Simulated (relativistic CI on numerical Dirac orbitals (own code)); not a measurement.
**Inner-shell lines of In23+**

Calculated at this level of theory: Dirac-Coulomb-Breit CI, orbitals from a KLI potential per configuration, model QED, valence Slater integrals scaled by 0.85 (own radial code, finite nucleus).

Configurations in the expansion (outside the closed core 2s2 2p6 3s2 3p6): 1s²3d⁸, 1s3d⁸4p. Levels of other configurations are missing.

The table holds the strongest lines. The upper levels have an inner-shell vacancy. Auger decay, open to those above the ionisation limit, is not computed, and radiative decays to configurations outside the model are missing too. Absolute energies can be off by a few tenths of a per cent, so close lines can change order. LS names give the leading component, which can be well under half, for lower levels too. Brackets number the levels in order of energy.

```tsv
E (eV)	Upper	Lower	A (s⁻¹)	gA (s⁻¹)
28082.9	1s3d⁸4p ³D°3 [11]	1s²3d⁸ ³F4 [1]	1.01e+14	7.10e+14
28082.9	1s3d⁸4p ³G°5 [12]	1s²3d⁸ ³F4 [1]	8.68e+13	9.55e+14
28083.5	1s3d⁸4p ³H°5 [40]	1s²3d⁸ ¹G4 [7]	9.78e+13	1.08e+15
28083.5	1s3d⁸4p ⁵G°4 [18]	1s²3d⁸ ³F3 [3]	8.57e+13	7.72e+14
28096.3	1s3d⁸4p ³G°5 [31]	1s²3d⁸ ³F4 [1]	2.01e+14	2.21e+15
28096.8	1s3d⁸4p ¹H°5 [79]	1s²3d⁸ ¹G4 [7]	1.45e+14	1.59e+15
28097.3	1s3d⁸4p ³F°4 [33]	1s²3d⁸ ³F4 [1]	2.02e+14	1.82e+15
28097.5	1s3d⁸4p ³G°4 [59]	1s²3d⁸ ³F3 [3]	2.06e+14	1.86e+15
28097.6	1s3d⁸4p ¹F°3 [50]	1s²3d⁸ ¹D2 [2]	1.66e+14	1.16e+15
28097.9	1s3d⁸4p ³D°3 [37]	1s²3d⁸ ³F4 [1]	1.53e+14	1.07e+15
28098.0	1s3d⁸4p ³D°3 [70]	1s²3d⁸ ³P2 [4]	1.85e+14	1.29e+15
28098.1	1s3d⁸4p ³P°2 [71]	1s²3d⁸ ³P2 [4]	1.20e+14	6.02e+14
28098.1	1s3d⁸4p ³F°3 [61]	1s²3d⁸ ³F3 [3]	1.87e+14	1.31e+15
28098.4	1s3d⁸4p ³G°5 [84]	1s²3d⁸ ¹G4 [7]	5.59e+13	6.14e+14
28098.6	1s3d⁸4p ³D°2 [82]	1s²3d⁸ ³P1 [6]	1.35e+14	6.73e+14
28098.7	1s3d⁸4p ³F°2 [94]	1s²3d⁸ ¹D2 [8]	1.70e+14	8.49e+14
28099.2	1s3d⁸4p ¹F°3 [95]	1s²3d⁸ ¹D2 [8]	1.97e+14	1.38e+15
28099.3	1s3d⁸4p ¹P°1 [99]	1s²3d⁸ ¹S0 [9]	2.08e+14	6.25e+14
28099.4	1s3d⁸4p ³D°1 [85]	1s²3d⁸ ³P1 [6]	1.90e+14	5.69e+14
28100.0	1s3d⁸4p ¹G°4 [87]	1s²3d⁸ ¹G4 [7]	1.92e+14	1.73e+15
```

Cost: the calculation behind this took 0.2 s of wall time on one thread (processor not recorded).
